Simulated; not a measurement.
Values are calculated unless marked as measured or tabulated.
Species: Rb4+. Configuration: [Ar] 3d10 4s2 4p3.

Code: a radial shooting solver on a logarithmic mesh with Libxc functionals. Model: scalar-relativistic Kohn-Sham, LDA (Slater exchange, Perdew-Wang correlation), spin-polarised, spherical densities, finite nucleus; open shells are filled with parallel spins first (spin-orbit coupling, left out, can overturn this in heavy ions); Fermi nuclear charge, rms radius 4.2036 fm.

Energy parts (hartree):
| part | energy |
|---|---|
| total | -2973.07472 |
| kinetic | 3044.07490 |
| electron-nucleus | -7106.44552 |
| Hartree | 1184.85650 |
| exchange-correlation | -95.56061 |

Orbitals (lengths in bohr, moments of r in powers of bohr; r(max) is where P^2 peaks):
| orbital | occ. | eigenvalue (hartree) | r(max) |
|---|---|---|---|
| 1s up | 1 | -553.5872 | 0.02632 |
| 1s down | 1 | -553.5733 | 0.02632 |
| 2s up | 1 | -75.65263 | 0.1498 |
| 2s down | 1 | -75.64331 | 0.1498 |
| 2p up | 3 | -67.35356 | 0.1196 |
| 2p down | 3 | -67.34058 | 0.1196 |
| 3s up | 1 | -12.84501 | 0.4513 |
| 3s down | 1 | -12.82700 | 0.4513 |
| 3p up | 3 | -10.18171 | 0.4463 |
| 3p down | 3 | -10.16148 | 0.4464 |
| 3d up | 5 | -5.75866 | 0.3916 |
| 3d down | 5 | -5.73497 | 0.3915 |
| 4s up | 1 | -2.94371 | 1.221 |
| 4s down | 1 | -2.81694 | 1.215 |
| 4p up | 3 | -2.28283 | 1.341 |
| 4p down | 0 | -2.15778 | 1.338 |

The highest occupied level is 4p up at -62.119 eV. The spin density at the nucleus is -1.3508 e/bohr^3 (1s -0.6165, 2s 0.1086, 3s -0.1849, 4s -0.6580). For comparison, the ionisation energy in NIST's Atomic Spectra Database is 68.4 eV (theoretical). In exact Kohn-Sham theory the highest level is minus the ionisation energy, but local and semilocal functionals leave it too shallow, through self-interaction and a potential that decays too fast; potentials with the right tail come closer. The electron density at the nucleus is 5.555e+04 e/bohr^3 (large components only). Summed over all electrons, <r^2> = 17.99 bohr^2, which gives a Langevin (diamagnetic) susceptibility term of -14.3 x 10^-6 cm^3/mol.

The run behind this took 0.19 s of wall time on one thread (processor not recorded).
